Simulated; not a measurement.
Mc, 115 electrons, occupied as [Rn] 5f14 6d10 7s2 7p3 (a chosen configuration; the ground configuration is not known).

All-electron calculation, scalar-relativistic Kohn-Sham, r2SCAN, spin-polarised, spherical densities, finite nucleus; open shells are filled with parallel spins first (spin-orbit coupling, left out, can overturn this in heavy ions); meta-GGA in the generalised Kohn-Sham scheme; Fermi nuclear charge, rms radius 6.1 fm (estimated from 0.836 A^(1/3) + 0.57 fm). Program: a radial shooting solver on a logarithmic mesh with Libxc functionals.

Energy parts (eV):
| part | energy |
|---|---|
| total | -1372359.18 |
| kinetic | 1862591.43 |
| electron-nucleus | -3698570.27 |
| Hartree | 483148.52 |
| exchange-correlation | -19528.86 |

Orbitals (lengths in bohr, moments of r in powers of bohr):
| orbital | occ. | eigenvalue (eV) | <r> | <1/r> | <r^4> |
|---|---|---|---|---|---|
| 1s up | 1 | -207056.2 | 0.009298 | 201.3 | 5.219e-08 |
| 1s down | 1 | -207056.2 | 0.009298 | 201.3 | 5.219e-08 |
| 2s up | 1 | -42784.81 | 0.03909 | 47.51 | 6.219e-06 |
| 2s down | 1 | -42784.80 | 0.03909 | 47.51 | 6.219e-06 |
| 2p up | 3 | -31479.83 | 0.04012 | 32.57 | 8.056e-06 |
| 2p down | 3 | -31479.81 | 0.04012 | 32.57 | 8.056e-06 |
| 3s up | 1 | -11569.65 | 0.1025 | 16.78 | 0.0002231 |
| 3s down | 1 | -11569.64 | 0.1025 | 16.78 | 0.0002231 |
| 3p up | 3 | -8560.280 | 0.1131 | 12.77 | 0.0003486 |
| 3p down | 3 | -8560.269 | 0.1131 | 12.77 | 0.0003486 |
| 3d up | 5 | -6832.963 | 0.1048 | 11.41 | 0.0002852 |
| 3d down | 5 | -6832.954 | 0.1048 | 11.41 | 0.0002852 |
| 4s up | 1 | -3365.221 | 0.2185 | 7.300 | 0.004143 |
| 4s down | 1 | -3365.201 | 0.2185 | 7.300 | 0.004143 |
| 4p up | 3 | -2391.502 | 0.2475 | 5.832 | 0.006991 |
| 4p down | 3 | -2391.484 | 0.2475 | 5.832 | 0.006991 |
| 4d up | 5 | -1732.558 | 0.2561 | 5.194 | 0.008557 |
| 4d down | 5 | -1732.538 | 0.2561 | 5.194 | 0.008557 |
| 4f up | 7 | -1135.745 | 0.2425 | 4.817 | 0.007661 |
| 4f down | 7 | -1135.726 | 0.2425 | 4.817 | 0.007660 |
| 5s up | 1 | -901.8481 | 0.4306 | 3.450 | 0.05938 |
| 5s down | 1 | -901.7905 | 0.4306 | 3.449 | 0.05938 |
| 5p up | 3 | -577.9659 | 0.5009 | 2.789 | 0.1108 |
| 5p down | 3 | -577.9241 | 0.5009 | 2.789 | 0.1108 |
| 5d up | 5 | -334.8490 | 0.5624 | 2.392 | 0.1861 |
| 5d down | 5 | -334.8007 | 0.5623 | 2.392 | 0.1860 |
| 6s up | 1 | -178.5060 | 0.8646 | 1.602 | 0.9658 |
| 6s down | 1 | -178.3651 | 0.8649 | 1.601 | 0.9681 |
| 5f up | 7 | -113.3562 | 0.6557 | 1.973 | 0.4027 |
| 5f down | 7 | -113.2862 | 0.6556 | 1.973 | 0.4027 |
| 6p up | 3 | -87.5093 | 1.080 | 1.225 | 2.446 |
| 6p down | 3 | -87.4757 | 1.080 | 1.225 | 2.437 |
| 6d up | 5 | -22.2407 | 1.481 | 0.8770 | 10.50 |
| 6d down | 5 | -21.9562 | 1.456 | 0.8881 | 9.339 |
| 7s up | 1 | -19.4748 | 2.095 | 0.6162 | 37.22 |
| 7s down | 1 | -17.9773 | 2.015 | 0.6431 | 30.83 |
| 7p up | 3 | -5.1372 | 3.201 | 0.3908 | 222.8 |

The highest occupied level is 7p up at -5.137 eV. The density falls to 0.001 e/bohr^3 at r = 4.87 bohr.

Run time: the calculation behind this took 0.43 s of wall time on one thread (processor not recorded).
